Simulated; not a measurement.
Input (B3LYP-D3(BJ)/def2-TZVP):

Input:
```yaml
crystal:
  periodic: [false, false, false]
  atoms:
    - {symbol: C, position_ang: [1.10791878, -0.27317051, 0.22351052]}
    - {symbol: N, position_ang: [0.08480862, 0.52324407, 0.36693348]}
    - {symbol: C, position_ang: [-1.09393288, 0.34479394, -0.16195764]}
    - {symbol: H, position_ang: [2.03985406, -0.01245659, 0.71814955]}
    - {symbol: H, position_ang: [1.10976385, -1.20694548, -0.36675428]}
    - {symbol: H, position_ang: [-1.38188316, -0.50765210, -0.80305411]}
    - {symbol: H, position_ang: [-1.86639425, 1.08375797, 0.03417362]}
basis:
  gaussian:
    orbitals: def2-TZVP
hamiltonian:
  xc: b3lyp
  dispersion: d3bj
total_charge: -1
relax: {f_tol: 0.002, max_steps: 150}
```

Output:

```
Functional definition: B3LYP
integrals: 0.03 GiB planned
691 factors; their error is unknown
mean field: 0.32 GiB planned
mean field evaluation 1: about -3626.3871 eV, gradient 3.2e1 eV
mean field evaluation 2: about -3625.0899 eV, gradient 3.9e1 eV
mean field evaluation 4: about -3629.0217 eV, gradient 2.5e0 eV
mean field evaluation 8: about -3629.0304 eV, gradient 4.3e-2 eV
mean field -3629.03039548 eV, -133.3644071886 hartree, gradient 3.3e-5 eV, S^2 0.000000; 0 other end points of the search recorded, 0 dependent functions left out
the calculation of the forces begins
reference -3629.03061563 eV, -133.3644152792 hartree; 12, 12 occupied and 105, 105 virtual orbitals, 691 factors
relax step   1: F+E_penalty+E_count = -3629.18939171 eV  Δ(F+E_penalty+E_count) = +0.000e0 eV  max|allowed force component| = 1.083e0 eV/Å  Δτ_max = 0.0000 Å  (26 SCF iters, accepted)
these checks for a lower state are left out or cut short: starts, cluster_reference, orbital_swaps, neighbouring_geometries, increment
integrals: 0.03 GiB planned
691 factors; their error is unknown
mean field: 0.32 GiB planned
mean field evaluation 16: about -3629.0538 eV, gradient 1.6e0 eV
mean field -3629.05404685 eV, -133.3652763607 hartree, gradient 8.5e-6 eV, S^2 0.000000; 0 other end points of the search recorded, 0 dependent functions left out
the calculation of the forces begins
reference -3629.05426789 eV, -133.3652844835 hartree; 12, 12 occupied and 105, 105 virtual orbitals, 691 factors
relax step   2: F+E_penalty+E_count = -3629.21254202 eV  Δ(F+E_penalty+E_count) = -2.315e-2 eV  max|allowed force component| = 3.298e-1 eV/Å  Δτ_max = 0.0181 Å  (32 SCF iters, accepted)
these checks for a lower state are left out or cut short: starts, cluster_reference, orbital_swaps, neighbouring_geometries, increment
integrals: 0.03 GiB planned
691 factors; their error is unknown
mean field: 0.32 GiB planned
mean field -3629.05701330 eV, -133.3653853755 hartree, gradient 8.8e-6 eV, S^2 0.000000; 0 other end points of the search recorded, 0 dependent functions left out
the calculation of the forces begins
reference -3629.05723468 eV, -133.3653935111 hartree; 12, 12 occupied and 105, 105 virtual orbitals, 691 factors
relax step   3: F+E_penalty+E_count = -3629.21547126 eV  Δ(F+E_penalty+E_count) = -2.929e-3 eV  max|allowed force component| = 2.148e-2 eV/Å  Δτ_max = 0.0089 Å  (32 SCF iters, accepted)
these checks for a lower state are left out or cut short: starts, cluster_reference, orbital_swaps, neighbouring_geometries, increment
integrals: 0.03 GiB planned
691 factors; their error is unknown
mean field: 0.32 GiB planned
mean field evaluation 32: about -3629.0569 eV, gradient 3.5e-1 eV
mean field -3629.05703780 eV, -133.3653862760 hartree, gradient 9.3e-6 eV, S^2 0.000000; 0 other end points of the search recorded, 0 dependent functions left out
the calculation of the forces begins
reference -3629.05725923 eV, -133.3653944133 hartree; 12, 12 occupied and 105, 105 virtual orbitals, 691 factors
relax step   4: F+E_penalty+E_count = -3629.21556345 eV  Δ(F+E_penalty+E_count) = -9.219e-5 eV  max|allowed force component| = 4.533e-3 eV/Å  Δτ_max = 0.0042 Å  (32 SCF iters, accepted)
these checks for a lower state are left out or cut short: starts, cluster_reference, orbital_swaps, neighbouring_geometries, increment
integrals: 0.03 GiB planned
691 factors; their error is unknown
mean field: 0.32 GiB planned
mean field -3629.05701706 eV, -133.3653855138 hartree, gradient 9.0e-6 eV, S^2 0.000000; 0 other end points of the search recorded, 0 dependent functions left out
the calculation of the forces begins
reference -3629.05723851 eV, -133.3653936520 hartree; 12, 12 occupied and 105, 105 virtual orbitals, 691 factors
relax step   5: F+E_penalty+E_count = -3629.21557040 eV  Δ(F+E_penalty+E_count) = -6.956e-6 eV  max|allowed force component| = 4.561e-3 eV/Å  Δτ_max = 0.0016 Å  (32 SCF iters, accepted)
these checks for a lower state are left out or cut short: starts, cluster_reference, orbital_swaps, neighbouring_geometries, increment
integrals: 0.03 GiB planned
691 factors; their error is unknown
mean field: 0.32 GiB planned
mean field -3629.05701141 eV, -133.3653853060 hartree, gradient 8.6e-6 eV, S^2 0.000000; 0 other end points of the search recorded, 0 dependent functions left out
the calculation of the forces begins
reference -3629.05723287 eV, -133.3653934445 hartree; 12, 12 occupied and 105, 105 virtual orbitals, 691 factors
relax step   6: F+E_penalty+E_count = -3629.21557113 eV  Δ(F+E_penalty+E_count) = -7.296e-7 eV  max|allowed force component| = 2.028e-3 eV/Å  Δτ_max = 0.0006 Å  (32 SCF iters, accepted)
these checks for a lower state are left out or cut short: starts, cluster_reference, orbital_swaps, neighbouring_geometries, increment
integrals: 0.03 GiB planned
691 factors; their error is unknown
mean field: 0.32 GiB planned
mean field -3629.05701393 eV, -133.3653853987 hartree, gradient 8.5e-6 eV, S^2 0.000000; 0 other end points of the search recorded, 0 dependent functions left out
the calculation of the forces begins
reference -3629.05723539 eV, -133.3653935372 hartree; 12, 12 occupied and 105, 105 virtual orbitals, 691 factors
relax step   7: F+E_penalty+E_count = -3629.21557140 eV  Δ(F+E_penalty+E_count) = -2.668e-7 eV  max|allowed force component| = 5.031e-4 eV/Å  Δτ_max = 0.0002 Å  (32 SCF iters, accepted)
integrals: 0.03 GiB planned
691 factors; their error is unknown
mean field: 0.32 GiB planned
mean field evaluation 64: about -3629.0570 eV, gradient 8.5e-6 eV
mean field -3629.05701393 eV, -133.3653853987 hartree, gradient 8.5e-6 eV, S^2 0.000000; 1 other end points of the search recorded, 0 dependent functions left out
the calculation of the forces begins
reference -3629.05723539 eV, -133.3653935372 hartree; 12, 12 occupied and 105, 105 virtual orbitals, 691 factors
Total energy: -3629.21579286 eV, -133.3712204168 hartree
Atom 0 at     1.126336    -0.276135     0.228471 Å, force     0.000103    -0.000423    -0.000180 eV/Å
Atom 1 at     0.084091     0.518910     0.364275 Å, force     0.000093     0.000503     0.000235 eV/Å
Atom 2 at    -1.111948     0.352049    -0.163420 Å, force    -0.000227    -0.000324    -0.000235 eV/Å
Atom 3 at     2.061199    -0.020832     0.720002 Å, force     0.000046     0.000010     0.000055 eV/Å
Atom 4 at     1.096921    -1.200937    -0.367612 Å, force     0.000065     0.000089     0.000049 eV/Å
Atom 5 at    -1.368088    -0.509113    -0.799212 Å, force    -0.000032     0.000102     0.000049 eV/Å
Atom 6 at    -1.888377     1.087629     0.028497 Å, force    -0.000048     0.000043     0.000027 eV/Å
Dipole moment:    -0.013485    -0.084349    -0.058185 e Å
```

It need not be the lowest isomer of its formula. Whether it binds its extra electron was not tested at this geometry.
